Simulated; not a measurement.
`C=C[SiH2]I` + `F[SiH](F)[S][GeH3]` → `C=C[SiH2]S[SiH](F)F` + `[GeH3][I]`  (redistribution)

Calculated with an electronic-structure code (gas phase, PBE0-D4/def2-TZVP geometries, no zero-point term in ΔE). CCSD(T)/CBS is the MP2 limit (def2-TZVPP, def2-QZVPP) plus CCSD(T) − MP2 in def2-TZVPP, frozen cores. DFT in def2-TZVPP. Elements past krypton have def2 core potentials. For Ge, I outer-core shells are correlated without core-valence functions, which leaves a few kJ/mol of doubt a bond. Scalar relativity is left out up to krypton. One conformer a species, not always the lowest.

Task: Is it downhill or uphill in electronic energy at CCSD(T)/CBS, and by how much? (An estimate is asked.)

Result: Computed: Downhill: ΔE = -2.1 kcal/mol.

Task: What do these levels give: ωB97X-V, ωB97M-V, B2PLYP, PBE0, SCS-MP2/def2-TZVPP, SCS-MP2/def2-QZVPP? (Estimate.)

Result: the program gave: ωB97X-V -3.0, ωB97M-V -3.0, B2PLYP -2.3, PBE0 -2.3, SCS-MP2/def2-TZVPP -2.1, SCS-MP2/def2-QZVPP -2.0 kcal/mol.

Largest T1 diagnostic among the species: 0.012.

The D4 term adds −1.2 kcal/mol with B3LYP and −0.8 kcal/mol with PBE0; it sums over pairs of atoms, weighted by their polarisabilities, and B3LYP, whose exchange is more repulsive, gets the larger term.

B3LYP here is the variant with VWN-RPA as its local correlation; programs differ in this.

Wall times of runs on species here: CCSD(T)/def2-TZVPP single point (4 runs), 7.5 s to 2.1 min each. They ran on 2 to 4 threads of various AMD EPYC, Arm Neoverse and Intel Xeon processors, plus one NVIDIA H100 GPU for one of the runs. Shared hosts and GPUs; development build.
